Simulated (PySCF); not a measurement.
ClI, triplet, at a GFN2-xTB geometry (a higher spin typed on purpose: for a closed-shell molecule this is an excited state) (core potentials on I); SCAN/def2-SV(P) (PySCF).

This input is right and runs as meant.

PySCF was given this input:
```python
from pyscf import gto, scf, dft

mol = gto.Mole()
mol.atom = '''
    Cl   -0.000000   -0.000000   -2.117964
    I     0.000000    0.000000    0.679347
'''
mol.basis = 'def2-sv(p)'
mol.ecp = {'I': 'def2-sv(p)'}
mol.charge = 0
mol.spin = 2
mol.verbose = 4
mol.build()

mf = dft.UKS(mol)
mf.xc = 'scan'
mf.kernel()
```

It converges to -757.82962 Eh.

Edit:
```diff
 '''
-mol.basis = 'def2-sv(p)'
-mol.ecp = {'I': 'def2-sv(p)'}
+mol.basis = '6-31g*'
 mol.charge = 0
```

Task: What does the program do after this edit?

Result: 6-31G* has no functions for one of the elements. The program stops before any SCF cycle: `pyscf.lib.exceptions.BasisNotFoundError: Basis set not found for I in 6-31g*`.

Edit:
```diff
 mf.xc = 'scan'
+mf.disp = 'd3-bj'
 mf.kernel()
```

Task: Predict the outcome of the edited job.

Result: The dispersion key is misspelt. The program stops before any SCF cycle: `ValueError: Unknown dispersion version d3-bj.`.

Edit:
```diff
 mol.charge = 0
-mol.spin = 2
+mol.spin = 4
 mol.build()
```

Task: What happens when this is run?

Result: The spin was typed as 4, another state of the same parity. The run doesn't converge: `SCF not converged.`.

Edit:
```diff
 mol.atom = '''
-    Cl   -0.000000   -0.000000   -2.117964
-    I     0.000000    0.000000    0.679347
+Cl   -0.00000000   -0.00000000   -2.11796384
+Cl   -0.00000000   -0.00000000   -2.11796384
+I     0.00000000    0.00000000    0.67934689
 '''
```

Task: What happens when this is run?

Result: The line of atom 1 was pasted twice. The program stops before any SCF cycle: `RuntimeError: Electron number 59 and spin 2 are not consistent`.
